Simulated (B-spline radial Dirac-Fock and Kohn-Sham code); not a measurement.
Es 5f5/2: cross section and angular parameters

System: the free einsteinium atom in the configuration [Rn] 5f11 7s2; threshold 10.83 eV (orbital energy of the model). Model: Dirac-Hartree-Slater photoionisation with a Latter tail; cross sections with all multipoles, angular parameters from the dipole term and its interference with E2. Program: a radial finite-basis atomic code.

For linearly polarised light dσ/dΩ = σ/(4π) [1 + β P₂(cos θ) + (δ + γ cos²θ) sin θ cos φ], with θ from the polarisation vector and φ the angle between the beam and the projection of the electron momentum on the plane normal to the polarisation.

```csv
hν (eV),σ (kb),β,γ,δ
55.9,6900,0.400,0.002,0.009
80,8730,0.339,-0.001,0.010
145,2470,0.697,-0.024,0.006
150,2080,0.744,-0.029,0.006
298,54.7,-0.929,-0.127,0.088
312,68.5,-0.776,-0.047,0.064
400,?,?,?,?
444,147,0.106,0.049,0.002
796,104,0.727,-0.020,0.001
811,101,0.740,-0.021,0.002
910,84.6,0.817,-0.027,0.007
942,79.8,0.838,-0.028,0.008
1130,57.0,0.936,-0.021,0.018
1200,50.5,0.964,-0.015,0.022
1253.6,46.0,0.982,-0.010,0.025
1410,35.6,1.027,0.012,0.032
1486.9,31.5,1.044,0.025,0.036
1550,28.6,1.056,0.036,0.039
2000,15.1,1.111,0.131,0.060
2630,7.12,1.134,0.283,0.085
2840,5.70,1.134,0.334,0.093
4640,1.23,1.084,0.743,0.159
5410,0.734,1.054,0.894,0.185
6000,0.513,1.031,1.001,0.205
7700,0.210,0.967,1.270,0.262
8480,0.147,0.940,1.377,0.287
9251.7,0.106,0.914,1.473,0.311
9680,0.0895,0.901,1.523,0.325
11500,0.0461,0.847,1.711,0.381
```

Q: Give the values at 400 eV.

A: σ = 134 kb, β = -0.080, γ = 0.053, δ = 0.010.

Values without a named source are computed, but for edge energies of neutral atoms, which are taken from tables.
